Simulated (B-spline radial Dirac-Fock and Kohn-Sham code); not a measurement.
**Binding energies of Rf⁸¹⁺**

System: rutherfordium as Rf⁸¹⁺, configuration 1s2 2s2 2p6 3s2 3p6 3d5 (predicted ground configuration); nuclear rms radius 5.9532 fm (A = 267).

The run's input, task.json:

```json
{"items": [{
  "Z": 104,
  "q": 81,
  "cfg": [[1, 0, 2], [2, 0, 2], [2, 1, 6], [3, 0, 2], [3, 1, 6], [3, 2, 5]],
  "A": 267,
  "rrms": 5.9532,
  "do": ["binding"]
}]}
```

Launch: `python xray_run.py task.json out`

Method: multi-electron Dirac-Fock with separately optimised hole states, Breit and Lamb-shift corrections added in first order. Computed with a radial finite-basis atomic code. No correlation. Energies are counted from the vacuum level.

All terms are in eV, carry their sign (relaxation lowers the binding energy) and add up to the binding energy; ⟨r⟩ is the mean radius of the orbital in the initial state.

| subshell | −ε (Koopmans) | relaxation | Gaunt | retardation | self-energy | vacuum polarisation | binding energy | ⟨r⟩ (bohr) |
| --- | --- | --- | --- | --- | --- | --- | --- | --- |
| K | 164979.0 | -56.34 | -821.18 | 79.23 | -576.01 | 175.35 | 163780.1 | 0.011 |
| L1 | 37936.1 | -16.33 | -108.19 | 8.75 | -104.78 | 31.52 | 37747.0 | 0.046 |
| L2 | 36995.3 | -21.46 | -176.22 | 13.00 | -17.45 | 6.01 | 36799.2 | 0.036 |
| L3 | 29721.2 | -14.90 | -101.45 | 25.56 | -10.40 | -0.73 | 29619.3 | 0.048 |
| M1 | 14363.4 | -2.39 | -26.77 | 2.69 | -26.64 | 8.14 | 14318.4 | 0.117 |
| M2 | 13961.9 | -3.13 | -42.00 | 3.07 | -5.52 | 1.81 | 13916.1 | 0.109 |
| M3 | 12071.0 | -2.01 | -24.67 | 6.82 | -3.56 | -0.19 | 12047.4 | 0.128 |
| M4,5 | 11348.1 | -2.74 | -15.06 | 2.57 | 0.37 | -0.21 | 11333.1 | 0.114 |

For the deepest level, K (1s), the Breit terms make up -0.453 % of the binding energy, QED -0.245 % and orbital relaxation -0.034 %.

Going to the tabulated ground configuration of the next ion removes an electron from M4,5 (3d), computed at 11333.1 eV. NIST lists 11180 ± 160 eV as the ionisation energy of this species (theoretical), -153.05 eV from the computed value, within the stated uncertainty.
